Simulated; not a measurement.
Consider the redistribution: `O[Si@H](Cl)C[Si@@H](O)F` + `C[SiH2][GeH2][OH]` → `C[SiH2][SiH](O)F` + `[OH][GeH2][CH2][SiH](O)Cl`.

Isolated molecules relaxed with PBE0-D4/def2-TZVP; ΔE leaves out vibrations. CBS: MP2 limit from def2 TZ/QZ plus the TZ coupled-cluster correction, frozen cores. Functionals use def2-TZVPP. For Ge outer-core shells are correlated without core-valence functions, which leaves a few kJ/mol of doubt a bond. Scalar relativity is left out up to krypton. Each species was taken in one conformer, which may not be the lowest.

| level | ΔE (kcal/mol) |
| --- | --- |
| PBE0-D4 | 8.0 |
| B2PLYP | 8.0 |
| PBE0 | 7.9 |
| HF/def2-TZVPP | 8.8 |
| CCSD(T)/def2-TZVPP | 7.5 |
| MP2/def2-QZVPP | 7.7 |
| HF/CBS(def2) | 8.9 |
| CCSD/CBS(def2) | 7.8 |

What does CCSD(T)/CBS give? (Best estimate.)

The calculation gave: +7.5 kcal/mol. The listed levels differ from it by 0.5, 0.5, 0.4, 1.3, 0.0, 0.2, 1.4, 0.3 kcal/mol.

Largest T1 diagnostic among the species: 0.012.

In def2-TZVPP, CCSD(T) changes the Hartree–Fock value by −1.3 kcal/mol (the triples alone add −0.2 kcal/mol) and MP2 changes it by −1.1 kcal/mol.

CCSD(T)/CBS has its own doubt, a few kJ/mol and more with outer-core shells, so smaller differences from it don't rank the levels.

Wall times of runs on species here (12 to 13 atoms): PBE0-D4/def2-TZVPP single point (4 runs), 4.5 to 11 s each on 2 to 4 threads, plus one NVIDIA H100 GPU for 2 of the runs; PBE0-D4/def2-TZVP vibrational analysis (2 runs), 4.6 to 5.6 min each on 4 threads. They ran on various AMD EPYC, Arm Neoverse and Intel Xeon processors. The hosts and some GPUs were shared, so the times are rough. The program was a development build.
